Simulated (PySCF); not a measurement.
Someone meant to run M06L/6-31G (PySCF) on C4H7O (SMILES C[CH]C(C)=O), doublet, geometry from GFN2-xTB.

Input for PySCF:
```python
from pyscf import gto, scf, dft

mol = gto.M(
    atom='''
C    -3.75311242    0.73278879   -0.04383035
C    -1.19825867    0.82711810    1.03906789
C     0.91199113   -0.29929000   -0.20456565
C     3.42741593   -0.04927026    1.14060842
O     0.71723151   -1.40661371   -2.24022756
H    -3.71508495   -0.28161634   -1.83111995
H    -4.49032239    2.63976207   -0.34026507
H    -5.06255380   -0.19550318    1.25676047
H    -0.91456283    1.77492974    2.82340824
H     3.32108353   -0.92364705    2.99875644
H     4.89690872   -0.96622436    0.03923706
H     3.89846370    1.93712909    1.38736135
''',
    basis='6-31g',
    spin=1,
    verbose=4,
)

mf = dft.UKS(mol)
mf.xc = 'm06l'
mf.kernel()
mf.analyze()
```

It wrote (shortened):

```
spin_pop of  4 O 3pz       0.00043
spin_pop of  5 H 1s        0.00001
spin_pop of  5 H 2s       -0.00000
spin_pop of  6 H 1s        0.00001
spin_pop of  6 H 2s        0.00000
spin_pop of  7 H 1s        0.00000
spin_pop of  7 H 2s       -0.00000
spin_pop of  8 H 1s       -0.00124
spin_pop of  8 H 2s        0.00004
spin_pop of  9 H 1s        0.00357
spin_pop of  9 H 2s       -0.00347
spin_pop of  10 H 1s       -0.00163
spin_pop of  10 H 2s        0.00182
spin_pop of  11 H 1s        0.00140
spin_pop of  11 H 2s       -0.00145
 ** Mulliken Spin Density (per atom)  **
spin density of  0 C =      0.00007
spin density of  1 C =     -0.04220
spin density of  2 C =      1.03800
spin density of  3 C =      0.00262
spin density of  4 O =      0.00242
spin density of  5 H =      0.00001
spin density of  6 H =      0.00001
spin density of  7 H =      0.00000
spin density of  8 H =     -0.00120
spin density of  9 H =      0.00010
spin density of  10 H =      0.00020
spin density of  11 H =     -0.00004
 ** Mulliken pop alpha/beta on meta-lowdin orthogonal AOs **
 ** Mulliken pop       alpha | beta **
In total            20.00000 | 19.00000
 ** Mulliken atomic charges   ( Nelec_alpha | Nelec_beta ) **
charge of  0C =      3.99288  (     1.00360      1.00352 )
charge of  1C =      2.57699  (     1.69040      1.73260 )
charge of  2C =     -1.44544  (     4.24172      3.20372 )
charge of  3C =     -3.99803  (     5.00032      4.99770 )
charge of  4O =     -2.01337  (     5.00789      5.00547 )
charge of  5H =      0.99984  (     0.00008      0.00008 )
charge of  6H =      0.99993  (     0.00004      0.00003 )
charge of  7H =      0.99995  (     0.00002      0.00002 )
charge of  8H =      0.89323  (     0.05279      0.05399 )
charge of  9H =     -1.00183  (     1.00097      1.00086 )
charge of  10H =     -1.00199  (     1.00109      1.00090 )
charge of  11H =     -1.00217  (     1.00106      1.00110 )
Dipole moment(X, Y, Z, Debye): -294.58083, 59.52248,  0.38550
```

Question: Diagnose this run.

Answer: Coordinates in bohr were typed where the program reads ångström. The run doesn't converge: `SCF not converged.`. Mend: convert the coordinates to ångström or declare the unit.
```diff
     atom='''
-C    -3.75311242    0.73278879   -0.04383035
-C    -1.19825867    0.82711810    1.03906789
-C     0.91199113   -0.29929000   -0.20456565
-C     3.42741593   -0.04927026    1.14060842
-O     0.71723151   -1.40661371   -2.24022756
-H    -3.71508495   -0.28161634   -1.83111995
-H    -4.49032239    2.63976207   -0.34026507
-H    -5.06255380   -0.19550318    1.25676047
-H    -0.91456283    1.77492974    2.82340824
-H     3.32108353   -0.92364705    2.99875644
-H     4.89690872   -0.96622436    0.03923706
-H     3.89846370    1.93712909    1.38736135
+C    -1.98606156    0.38777513   -0.02319402
+C    -0.63409118    0.43769205    0.54985105
+C     0.48260492   -0.15837745   -0.10825148
+C     1.81371040   -0.02607270    0.60358398
+O     0.37954257   -0.74434792   -1.18547737
+H    -1.96593829   -0.14902495   -0.96898695
+H    -2.37617628    1.39690193   -0.18006052
+H    -2.67898810   -0.10345583    0.66504900
+H    -0.48396581    0.93925237    1.49408330
+H     1.75744172   -0.48877297    1.58687357
+H     2.59133250   -0.51130391    0.02076336
+H     2.06297815    1.02508457    0.73416001
 ''',
```
The mended run converges to -231.72336 Eh.
